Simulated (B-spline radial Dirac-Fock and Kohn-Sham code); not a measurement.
## No³⁺: eigenvalues, ΔSCF and the reference

System: No³⁺ in the configuration [Rn] 5f11 7s2 (not the ground configuration).

The density-functional columns are spherical, spin-unpolarised Dirac-Kohn-Sham results without Breit or QED terms: −ε is minus the orbital energy of the initial state and ΔSCF the difference of two total energies. The reference in the last column comes from multi-electron Dirac-Fock with separately optimised hole states, Breit and Lamb-shift corrections added in first order. All numbers are from a radial B-spline solver, in eV; a selection of levels is shown. For the 1s level of heavy atoms much of the gap between ΔSCF and the reference is the Breit and QED part, -1065.5 eV here; for other levels the error of the functional can be larger.

```csv
level,PBE −ε,PBE ΔSCF,Dirac-Fock
K,149515.8,150443.3,149256.7
L1,29124.5,29305.2,29289.0
L2,28238.3,28480.4,28313.9
L3,21752.6,21925.2,21908.5
M1,7618.5,7673.0,7743.4
M2,7201.0,7261.0,7297.9
M3,5666.8,5715.6,5771.2
M4,5010.7,5070.3,5089.6
M5,4720.7,4776.8,4804.1
N1,2085.2,2109.2,2162.3
N2,1888.6,1912.9,1954.1
N3,1468.4,1489.6,1532.5
N4,1158.9,1180.6,1207.6
N5,1085.1,1106.1,1133.6
O1,518.9,531.4,552.1
O2,436.3,448.7,463.4
O3,325.2,336.5,353.9
O4,204.2,215.0,222.4
O5,187.8,198.3,205.9
"O6,7",50.98,59.97,57.79
P1,106.2,114.2,118.2
P2,80.01,87.57,87.13
P3,60.30,67.03,66.39
Q1,29.25,33.27,31.17
```

Values without a named source are computed, but for edge energies of neutral atoms, which are taken from tables.
